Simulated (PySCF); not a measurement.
Compound: C₆H₁₁NSi₂.
Z-matrix (Å and degrees, PBE0-D3(BJ)/def2-SVP geometry), rows numbered from 1:
```
Si
Si  1  2.3537
N   2  1.7521  1  112.64
C   3  1.3860  2  127.72  1    61.35
C   4  1.4057  3  120.64  2  -172.56
C   5  1.3902  4  120.71  3   179.84
C   6  1.3950  5  120.87  4    -0.16
C   7  1.3937  6  118.73  5     0.34
C   8  1.3916  7  120.90  6    -0.07
H   1  1.4958  2  109.64  3    61.03
H   1  1.4974  2  109.34  3  -179.95
H   1  1.4943  2  111.90  3   -59.72
H   2  1.4982  1  109.38  3   124.88
H   2  1.4938  1  109.67  3  -115.73
H   3  1.0127  2  117.61  1  -114.23
H   5  1.0939  4  119.25  3    -0.02
H   6  1.0929  5  119.13  4   180.00
H   7  1.0917  6  120.63  5  -179.81
H   8  1.0929  7  120.04  6   179.66
H   9  1.0935  4  120.01  3     0.97
```

Theory: TDDFT CAM-B3LYP/def2-SVPD, vertical, gas phase, core orbitals frozen in the response in PySCF 2.14.0, density-fitted response routines.

Kohn–Sham orbitals with the atoms that hold most of them (Löwdin shares over 4%, at most four atoms; ? is withheld):

| orbital | ε (eV) | atoms |
| --- | --- | --- |
| HOMO-3 | -10.68 | N3 17%, Si2 16%, C7 9%, H14 8% |
| HOMO-2 | -9.42 | Si1 25%, Si2 24%, N3 8%, H13 6% |
| HOMO-1 | -8.51 | C9 21%, C6 20%, C5 20%, C8 19% |
| HOMO | -7.19 | ? |
| LUMO | ? | ? |
| LUMO+1 | 0.89 | Si2 20%, Si1 10%, H14 7%, C9 7% |
| LUMO+2 | 0.96 | Si1 17%, C4 12%, Si2 10%, C7 10% |

**Question.** Which atoms hold the HOMO, and with what shares?

**Answer.** N3 (bonded to C, Si and H) 26%; C7 (bonded to 2 C and H) 16%; C4 (bonded to 2 C and N) 12%; C5 (bonded to 2 C and H) 10%. By element: carbon 39% or more, nitrogen 26%.

**Question.** Give the leading atoms of the LUMO.

**Answer.** C5 (bonded to 2 C and H) 13%; C8 (bonded to 2 C and H) 13%; C6 (bonded to 2 C and H) 11%; C9 (bonded to 2 C and H) 11%.

**Question.** What is the LUMO energy, and the HOMO–LUMO gap?

**Answer.** ε(LUMO) = 0.75 eV; the gap is 7.94 eV (0.2919 hartree).

**Question.** The HOMO–LUMO gap is 7.94 eV. Where does the response calculation put the lowest singlet, and from which orbitals?

**Answer.** S1 is at 4.86 eV (f = 0.030), 3.09 eV below the gap, made of HOMO→LUMO (69%), HOMO→LUMO+1 (16%). Without the coupling terms of the response equations the lowest excitation would equal the gap.

Next come S2 at 5.25 eV (f 0.0055), HOMO→LUMO+1 (64%), HOMO→LUMO (16%), HOMO→LUMO+2 (10%); S3 at 5.43 eV (f 0.252), HOMO→LUMO+2 (67%), HOMO→LUMO+3 (10%); S4 at 5.90 eV (f 0.0064), HOMO→LUMO+4 (40%), HOMO→LUMO+3 (33%); S5 at 6.04 eV (f 0.0087), HOMO→LUMO+3 (39%), HOMO→LUMO+4 (35%).

Löwdin shares depend on the basis, the more so with diffuse functions.

One conformer stands for the species.

Cost: the TDDFT CAM-B3LYP/def2-SVPD run behind this (20 atoms in its input) took 5 min on one thread (processor not recorded).
